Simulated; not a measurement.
Reactions of C$_{2}$H$_{8}$BrNOSi (`CO[Si](C)(N)Br`).

Calculated with an electronic-structure code (gas phase, PBE0-D4/def2-TZVP geometries, no zero-point term in ΔE). CBS: MP2 limit from def2 TZ/QZ plus the TZ coupled-cluster correction, frozen cores. This one scheme is used for every species. DFT in def2-TZVPP. Elements past krypton have def2 core potentials. For Br, I outer-core shells are correlated without core-valence functions, which leaves a few kJ/mol of doubt a bond. Scalar relativity is left out up to krypton. One conformer a species, not always the lowest.

```csv
reaction,CCSD(T)/CBS(def2) (kJ/mol)
`CO[Si](C)(N)Br` + H₂O → `C[Si](N)(O)Br` + CH₃OH,6
`CO[Si](C)(N)Br` → `CBr` + `CO[Si]N`,309
`CO[Si](C)(N)Br` + `CB(N)[SiH3]` → `CNB(C)[SiH3]` + `CO[SiH](N)Br`,90
`CO[Si](C)(N)Br` → `CC[Si](N)(O)Br`,?
`CO[Si](C)(N)Br` + `OC(O)(O)I` → `CO[Si](C)(N)O` + `OC(O)(Br)I`,37
`CO[Si](C)(N)Br` + H–F → `CO[Si](C)(N)F` + HBr,?
`CO[Si](C)(N)Br` → `C[Si]Br` + `CON`,?
`CO[Si](C)(N)Br` + H₂O → `CO[Si](C)(N)O` + HBr,4
`CO[Si](C)(N)Br` → dimethyl ether + `N[Si]Br`,330
```

(1) Fill in the missing values. (An estimate is asked.)

Largest T1 diagnostic: 0.013, for `CO[Si]N`.

Answers

(1) The calculation gave: `CO[Si](C)(N)Br` → `CC[Si](N)(O)Br`: -43.1 kJ/mol; `CO[Si](C)(N)Br` + H–F → `CO[Si](C)(N)F` + HBr: -45.5 kJ/mol; `CO[Si](C)(N)Br` → `C[Si]Br` + `CON`: +588.2 kJ/mol.

Wall times of runs on species here (2 to 15 atoms): PBE0-D4/def2-TZVPP single point (20 runs), 0.15 to 14 s each on 2 to 4 threads, plus one NVIDIA H100 GPU for 4 of the runs; PBE0-D4/def2-TZVP vibrational analysis (14 runs), 0.8 s to 4.3 min each on 2 to 4 threads. They ran on various AMD EPYC and Arm Neoverse processors (where recorded). Some hosts and some GPUs were shared, so the times are rough. The program was a development build.
